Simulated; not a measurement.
Coulomb parameter of the 5f shell of the americium ion Am2+ in the model configuration [Rn] 5f5.5 6d1.5, as a second difference U = [E(n + 0.25) + E(n - 0.25) - 2 E(n)] / (0.25)^2 with all orbitals relaxed. "Bare": the charge of the atom changes with n. "Screened": the 6d shell takes up the change at fixed total charge, which measures U(5f,5f) + U(6d,6d) - 2 U(5f,6d). Calculated with a radial shooting solver on a logarithmic mesh with Libxc functionals: scalar-relativistic Kohn-Sham, LDA (Slater exchange, Perdew-Wang correlation), spin-unpolarised, spherical densities, point nucleus.

| case | configuration | E - E(n) (eV) |
|---|---|---|
| start | [Rn] 5f5.5 6d1.5 | 0.000 |
| bare +0.25 | [Rn] 5f5.75 6d1.5 | -5.052 |
| bare -0.25 | [Rn] 5f5.25 6d1.5 | 5.882 |
| screened +0.25 | [Rn] 5f5.75 6d1.25 | -1.537 |
| screened -0.25 | [Rn] 5f5.25 6d1.75 | 1.698 |

U(bare) = 13.276 eV, U(screened by 6d) = 2.574 eV, against the Slater integral F0(5f,5f) = 20.060 eV with frozen orbitals.

Time and hardware: 5 timed runs behind this needed 0.19 to 0.2 s of wall time each (median 0.2 s), on one thread (processor not recorded).
